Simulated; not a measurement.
Species: the titanium ion Ti14+. Configuration: [He] 2s2 2p2 3s2 (not the ground configuration). Calculated with a radial shooting solver on a logarithmic mesh with Libxc functionals: scalar-relativistic Kohn-Sham, HCTH/407, spin-polarised, spherical densities, finite nucleus; open shells are filled with parallel spins first; Fermi nuclear charge, rms radius 3.5921 fm.

Radial electron density D(r) = 4 pi r^2 rho(r):

```
   r/bohr * D(r) (the largest magnitude, 25.9, reaches the edge; | marks zero)
 0.002562 |*
 0.002865 | *
 0.003179 | *
 0.003556 | *
 0.003977 |  *
 0.004449 |  *
 0.004936 |   *
 0.005521 |    *
 0.006176 |     *
 0.006908 |      *
 0.007726 |        *
 0.008573 |         *
 0.009589 |           *
  0.01073 |              *
    0.012 |                *
  0.01331 |                   *
  0.01489 |                      *
  0.01665 |                          *
  0.01863 |                              *
  0.02083 |                                  *
  0.02312 |                                      *
  0.02586 |                                          *
  0.02892 |                                              *
  0.03235 |                                                 *
   0.0359 |                                                    *
  0.04015 |                                                     *
  0.04491 |                                                      *
  0.05023 |                                                     *
  0.05618 |                                                   *
  0.06234 |                                                *
  0.06973 |                                            *
  0.07799 |                                       *
  0.08724 |                                  *
   0.0968 |                              *
   0.1083 |                           *
   0.1211 |                         *
   0.1355 |                        *
   0.1515 |                          *
   0.1681 |                            *
    0.188 |                              *
   0.2103 |                                *
   0.2352 |                                *
    0.261 |                               *
    0.292 |                           *
   0.3266 |                      *
   0.3653 |                 *
   0.4086 |            *
   0.4533 |         *
   0.5071 |       *
   0.5672 |       *
   0.6344 |       *
   0.7039 |       *
   0.7873 |      *
   0.8806 |     *
    0.985 |   *
    1.102 | *
    1.222 |*
    1.367 *
    1.529 *
    1.711 *
    1.898 *
    2.123 *
```

D(r) has 3 maxima, at r = 0.0449, 0.226, 0.650 bohr, and minima at 0.130, 0.554 bohr, inside which lie 2.20, 6.27 electrons.

Run time: the run behind this took 0.22 s (wall time) on one thread (processor not recorded).
